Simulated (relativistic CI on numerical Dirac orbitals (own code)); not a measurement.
Calculated at this level of theory: Dirac-Coulomb-Breit CI, separate exchange-only KLI orbitals for each configuration, model QED, unscaled Slater integrals (own radial code, finite nucleus).

Configurations in the expansion (outside the closed core [Ar] 3d10): 4s²4p⁶4d¹⁰4f¹³, 4s²4p⁶4d⁹4f¹⁴, 4s²4p⁶4d¹⁰4f¹²5s, 4s²4p⁶4d¹⁰4f¹¹5s², 4s²4p⁵4d¹⁰4f¹⁴, 4s²4p⁶4d¹⁰4f¹²5p, 4s²4p⁶4d¹⁰4f¹¹5s5p, 4s²4p⁶4d⁹4f¹³5s, 4s²4p⁶4d⁹4f¹²5s², 4s²4p⁶4d¹⁰4f¹²5d, 4s²4p⁶4d⁸4f¹⁴5s, 4s²4p⁶4d¹⁰4f¹¹5s5d, 4s²4p⁶4d¹⁰4f¹¹5p², 4s4p⁶4d¹⁰4f¹⁴, 4s²4p⁶4d⁹4f¹²5s5p, 4s²4p⁶4d⁹4f¹³5p, 4s²4p⁶4d¹⁰4f¹²5f, 4s²4p⁶4d⁸4f¹⁴5p, 4s²4p⁶4d¹⁰4f¹¹5p5d, 4s²4p⁶4d⁸4f¹³5s², 4s²4p⁶4d¹⁰4f¹²6s, 4s²4p⁶4d¹⁰4f¹²5g, 4s²4p⁶4d⁹4f¹²5p², 4s²4p⁵4d¹⁰4f¹²5s², 4s²4p⁶4d⁸4f¹⁴5d, 4s²4p⁶4d⁹4f¹³5d, 4s²4p⁶4d¹⁰4f¹¹5d², 4s²4p⁵4d⁹4f¹⁴5s, 4s²4p⁶4d¹⁰4f¹²6p, 4s²4p⁵4d¹⁰4f¹³5s, 4s²4p⁶4d¹⁰4f¹²6d, 4s²4p⁶4d⁹4f¹³6s, 4s²4p⁶4d¹⁰4f¹²7s, 4p⁶4d¹⁰4f¹⁴5s. Levels of other configurations are missing.

At this charge energies of transitions that change n are usually good to better than 1 %, and those within a shell (Δn = 0) to a few per cent.

Outline of the computed level scheme of Ts LIX. Lowest level of each configuration: 4s²4p⁶4d¹⁰4f¹³ ²F°7/2 at 0.000 eV; 4s²4p⁶4d¹⁰4f¹²5s ⁴H13/2 at 468.594 eV; 4s²4p⁶4d⁹4f¹⁴ ²D5/2 at 572.453 eV; 4s²4p⁶4d¹⁰4f¹²5p ⁴G°11/2 at 593.143 eV.

Some strong electric-dipole decays among the lowest 45 levels: 4s²4p⁶4d⁹4f¹⁴ ²D5/2 → 4s²4p⁶4d¹⁰4f¹³ ²F°7/2 (4.7e+12 s⁻¹); 4s²4p⁶4d⁹4f¹⁴ ²D5/2 → 4s²4p⁶4d¹⁰4f¹³ ²F°5/2 (1.8e+11 s⁻¹); 4s²4p⁶4d¹⁰4f¹²5p ²F°7/2 → 4s²4p⁶4d¹⁰4f¹²5s ⁴F9/2 (6.9e+10 s⁻¹); 4s²4p⁶4d¹⁰4f¹²5p ²H°11/2 → 4s²4p⁶4d¹⁰4f¹²5s ²I13/2 (6.9e+10 s⁻¹); 4s²4p⁶4d¹⁰4f¹²5p ⁴G°11/2 → 4s²4p⁶4d¹⁰4f¹²5s ⁴H13/2 (6.7e+10 s⁻¹); 4s²4p⁶4d¹⁰4f¹²5p ²K°13/2 → 4s²4p⁶4d¹⁰4f¹²5s ²I11/2 (5.8e+10 s⁻¹); 4s²4p⁶4d¹⁰4f¹²5p ²I°13/2 → 4s²4p⁶4d¹⁰4f¹²5s ²H11/2 (5.7e+10 s⁻¹); 4s²4p⁶4d¹⁰4f¹²5p ²G°9/2 → 4s²4p⁶4d¹⁰4f¹²5s ²F7/2 (5.5e+10 s⁻¹).

LS names give the leading component of a level, which can be under half, so a name can repeat, a term be missing and a line seem to break the LS rules.

The run behind this took 16 s of wall time on one thread (processor not recorded).
